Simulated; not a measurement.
Basis sets compared for (CuOtBu)3 ring (C12H27Cu3O3). The state is a singlet with charge 0. Geometry PBE-D4/def2-SVP. The program on 2 threads of AMD EPYC 7R13 on a shared host and a share (18 GiB) of an NVIDIA H100 80GB HBM3; times are rough, and most runs start from earlier orbitals.

Cartesian coordinates in Å:
```
Cu 0.9995 1.0261 -0.2432
O 1.0634 0.9992 1.6682
C 2.1921 0.4429 2.3611
C 3.4098 1.3116 2.0177
C 1.8742 0.5016 3.8613
C 2.4231 -1.0095 1.9171
Cu -0.5273 -0.0266 1.3898
O -1.9554 -0.8978 0.4631
C -3.3250 -0.5476 0.7245
C -3.6586 -1.0455 2.1371
C -3.5062 0.9748 0.6313
C -4.1817 -1.2583 -0.3319
Cu -1.0303 -0.1387 -1.0292
O 0.2790 0.8525 -2.0071
C 1.0377 0.2498 -3.0666
C 2.0453 1.3004 -3.5530
C 0.0497 -0.1269 -4.1790
C 1.7687 -0.9978 -2.5483
H 3.5901 1.2821 0.9216
H 3.2218 2.3651 2.3052
H 4.3273 0.9611 2.5324
H 2.7087 0.1055 4.4746
H 1.6722 1.5467 4.1685
H 0.9664 -0.1007 4.0746
H 1.5195 -1.6196 2.1344
H 3.2877 -1.4736 2.4353
H 2.6075 -1.0525 0.8230
H -3.4882 -2.1380 2.2080
H -4.7112 -0.8313 2.4124
H -2.9954 -0.5455 2.8746
H -3.2238 1.3293 -0.3837
H -2.8467 1.4830 1.3672
H -4.5530 1.2852 0.8288
H -5.2624 -1.0532 -0.1926
H -4.0187 -2.3531 -0.2834
H -3.8871 -0.9117 -1.3450
H 2.6696 0.9183 -4.3858
H 2.7157 1.5899 -2.7168
H 1.5138 2.2101 -3.8954
H -0.5047 0.7708 -4.5172
H 0.5627 -0.5776 -5.0526
H -0.6885 -0.8606 -3.7898
H 2.4628 -0.7133 -1.7278
H 1.0373 -1.7276 -2.1404
H 2.3585 -1.4996 -3.3430
```

The 6-31G sets use Cartesian d functions. Single mean-field runs in def2-SVP, def2-TZVP are fitted with def2-universal-jkfit.

Binding counts from free atoms (Cu doublet, O triplet, C triplet, H doublet) in the same basis, without a counterpoise term.

| level | functions | energy (Eh) | HOMO (eV) | LUMO (eV) | binding per atom (eV) | wall time |
| --- | --- | --- | --- | --- | --- | --- |
| HF/STO-3G | 156 | -5547.1362 | -2.49 | 2.98 | – | 4.9 s |
| HF/6-31G | 276 | -5610.5238 | -8.74 | 2.78 | 2.96 | 6.5 s |
| PBE-D4/def2-SVP | 438 | -5618.1510 | -4.22 | -1.27 | 4.24 | 4.8 s |
| PBE0-D4/def2-SVP | 438 | -5618.2397 | -5.66 | -0.28 | 4.15 | 4.6 s |

Estimate the rows for PBE-D4/def2-TZVP (with forces), PBE0-D4/def2-TZVP (with forces).


```json
{"level": "PBE-D4/def2-TZVP (with forces)", "functions": "762", "energy (Eh)": "-5619.6462", "HOMO (eV)": "-4.48", "LUMO (eV)": "-1.56", "binding per atom (eV)": "4.14", "wall time": "40 s"}
{"level": "PBE0-D4/def2-TZVP (with forces)", "functions": "762", "energy (Eh)": "-5619.6951", "HOMO (eV)": "-5.86", "LUMO (eV)": "-0.56", "binding per atom (eV)": "4.06", "wall time": "17 s"}
```
